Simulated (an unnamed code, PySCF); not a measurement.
This PySCF input computes a CCSD(T)/cc-pVDZ energy:

```python
from pyscf import gto, scf, mp, cc as ccmod

mol = gto.M(
    atom='''
    N    -0.00000000   -0.00000000   -1.22416834
    C     0.00000000    0.00000000    0.00000000
    N     0.00000000    0.00000000    1.22416834
    ''',
    basis='cc-pvdz',
    charge=0,
    spin=2,
    symmetry='D2h',
    verbose=4,
)

mf = scf.UHF(mol)
mf.conv_tol = 1e-10
mf.max_cycle = 100
mf.kernel()
mp2 = mp.MP2(mf, frozen=3).run()
cc = ccmod.CCSD(mf, frozen=3)
cc.max_cycle = 100
cc.kernel()
et = cc.ccsd_t()
print(f'E(CCSD(T)) = {cc.e_tot + et:.9f}')
```

Problem. Write the same calculation for the unnamed code and say what it gives.

Solution. 
Unnamed-code input:
```yaml
crystal:
  periodic: [false, false, false]
  atoms:
    - {symbol: N, position_ang: [-0.00000000, -0.00000000, -1.22416834]}
    - {symbol: C, position_ang: [0.00000000, 0.00000000, 0.00000000]}
    - {symbol: N, position_ang: [0.00000000, 0.00000000, 1.22416834]}
basis:
  gaussian:
    orbitals: cc-pVDZ
magnetization: {spin_polarized: true, initial_magnetization: 2}
correlation: {method: ccsd_t, electrons: outside_noble_gas}
```
It gives -147.12362 Eh, and PySCF -147.12362 Eh, a difference of 0.00 mEh, from the treatment of integrals.
